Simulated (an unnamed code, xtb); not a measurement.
One start, two levels: TiCl4, start shape: tetrahedral.

```xyz
5

Ti     0.0000     0.0000     0.0000
Cl     0.7827     1.6591     1.7464
Cl    -0.3869     1.2037    -2.1947
Cl    -2.1617    -1.0752     0.7658
Cl     1.7659    -1.7878    -0.3175
```
Charge 0, spin multiplicity 1.

With GFN2-xTB as run in xtb the first stationary point (minimum) lies 54.0 kcal/mol below the start; the intended bonds are there, in a shape that is tetrahedral; point group Td.

**Question.** What does PBE0/def2-TZVP, restricted in the unnamed code give from the same start?

**Answer.** The same connectivity: the first stationary point (minimum) lies 77.7 kcal/mol below the start; the intended bonds are there, in a shape that is tetrahedral; point group Td.
Bond lengths (Å): Ti1–Cl2 2.163, Ti1–Cl3 2.163, Ti1–Cl4 2.163, Ti1–Cl5 2.163; angles (°): Cl2–Ti1–Cl3 109.5, Cl2–Ti1–Cl4 109.5, Cl2–Ti1–Cl5 109.5, Cl3–Ti1–Cl4 109.5, Cl3–Ti1–Cl5 109.5, Cl4–Ti1–Cl5 109.5.  Bonds are judged by distance (1.2 times the sum of covalent radii, 1.32 for bridging hydrogen, 1.5 where pieces are held stiffly; atoms across a flat four-ring of two O, N, S or halogen bridges, and doubly bridged s-block atoms, are not joined).
